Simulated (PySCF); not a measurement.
**What settings do to a single point of [La(H2O)3]3+**

The sound run of [La(H2O)3]3+ (singlet) uses PySCF 2.14.0, RKS PBE0, La lcecp-1-SVP with ECP46, O def2-SVP, H def2-SVP; non-relativistic Hamiltonian with scalar-relativistic core potentials where named; density fitting; no spin-orbit coupling, grid (50, 194), threshold 1e-8 Eh and 55 cycles, at the relaxed geometry:

```xyz
10

La    0.0000    0.0000    0.0000
O     2.4013    0.0000    0.0000
H     3.0168    0.7621    0.1095
H     3.0169   -0.7621   -0.1095
O    -1.2006    2.0796    0.0000
H    -2.1684    2.2316    0.1095
H    -0.8485    2.9937   -0.1095
O    -1.2006   -2.0796    0.0000
H    -0.8484   -2.9937    0.1095
H    -2.1684   -2.2316   -0.1095
```

There La1 has a Mulliken charge of 2.08 e and the dipole about the centre of mass is 0.00 D. Each run below changes one thing and starts from free metal ions and neutral atoms unless it says otherwise; with 55 cycles, smearing, a level shift and second-order steps follow where DIIS fails, and their cycles count. Energy shifts count from the sound run. On f atoms grids over 110 angular points are at least (60, 302).

| change | outcome | cycles | energy shift (eV) | largest force component (eV/Å) | charge on La1 (e) | dipole about the centre of mass (D) |
| --- | --- | --- | --- | --- | --- | --- |
| all coordinates × 0.94 | converged | 8 | 0.95 | 3.48 | 2.00 | 0.00 |

Task: One further run converged with energy shift (eV) 0.0327, largest force component (eV/Å) 0.03, charge on La1 (e) 2.08, dipole about the centre of mass (D) 0.00. Which change was it?
A. grid (40, 110)
B. start from a density of up to 30 smeared cycles (not counted)
C. O2 put 1.1 Å from La1, limit 65 cycles

Result: A.

Task: And the other changes listed?

Result: 
```
                                                       change    outcome  cycles  energy shift (eV)  largest force component (eV/Å)  charge on La1 (e)  dipole about the centre of mass (D)
                       O2 put 1.1 Å from La1, limit 65 cycles  converged      15              60.68                          245.15               1.44                                 3.39
start from a density of up to 30 smeared cycles (not counted)  converged       5             0.0000                            0.01               2.08                                 0.00
```

Unsound on purpose, so not properties of the compound: O2 put 1.1 Å from La1, limit 65 cycles.

Forces carry noise of the integration grid, about 0.01 to 0.03 eV/Å.

A frequency check found unstable modes (1, the lowest at -11 cm⁻¹), so the relaxed geometry is a saddle point, or these are noise.

Cost: 6 timed runs behind this (inputs of 10 atoms) needed 3.5 s to 2 min of wall time each (median 4.8 s), on 2 threads of Arm Neoverse V1. The hosts were shared with other jobs, which can slow a run.
